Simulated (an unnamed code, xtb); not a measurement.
One start, two levels: H6O3Si2 (intended: SMILES O[Si](O)(O)[SiH3]), torsions set: H6-O1-Si2-Si5 = 60 deg, Si5-Si2-O3-H7 = 180 deg, Si5-Si2-O4-H8 = 60 deg.

```xyz
11

O      1.6607     0.4025     1.1127
Si     0.3280    -0.3759     0.3617
O      0.8761    -1.7913    -0.4409
O     -0.8307    -0.8026     1.5550
Si    -0.6015     1.0126    -1.1233
H      1.2716     1.2018     1.5490
H      1.2707    -2.3506     0.2747
H     -1.5622    -1.2410     1.0514
H     -1.0641     2.2253    -0.4327
H      0.3945     1.3748    -2.1424
H     -1.7431     0.3443    -1.7650
```
Charge 0, spin multiplicity 1.

With GFN2-xTB (xtb) the first stationary point (minimum) lies 15.0 kcal/mol below the start; the intended bonds are there; point group C1.

**Question.** What does PBE0/def2-TZVP, restricted as run in the unnamed code give from the same start?

**Answer.** The same connectivity: the first stationary point (minimum) lies 12.3 kcal/mol below the start; the intended bonds are there; point group C1.
Bond lengths (Å): O1–Si2 1.639, O1–H6 0.959, Si2–O3 1.635, Si2–O4 1.647, Si2–Si5 2.340, O3–H7 0.960, O4–H8 0.958, Si5–H9 1.489, Si5–H10 1.486, Si5–H11 1.490; angles (°): Si2–O1–H6 116.3, O1–Si2–O3 108.4, O1–Si2–O4 104.2, O1–Si2–Si5 113.7, O3–Si2–O4 113.7, O3–Si2–Si5 105.3, O4–Si2–Si5 111.7, Si2–O3–H7 117.5, Si2–O4–H8 117.8, Si2–Si5–H9 109.8, Si2–Si5–H10 111.4, Si2–Si5–H11 110.4, H9–Si5–H10 108.7, H9–Si5–H11 107.8 (the first ones only).  Bonds are judged by distance (1.2 times the sum of covalent radii, 1.32 for bridging hydrogen, 1.5 where pieces are held stiffly; atoms across a flat four-ring of two O, N, S or halogen bridges, and doubly bridged s-block atoms, are not joined).
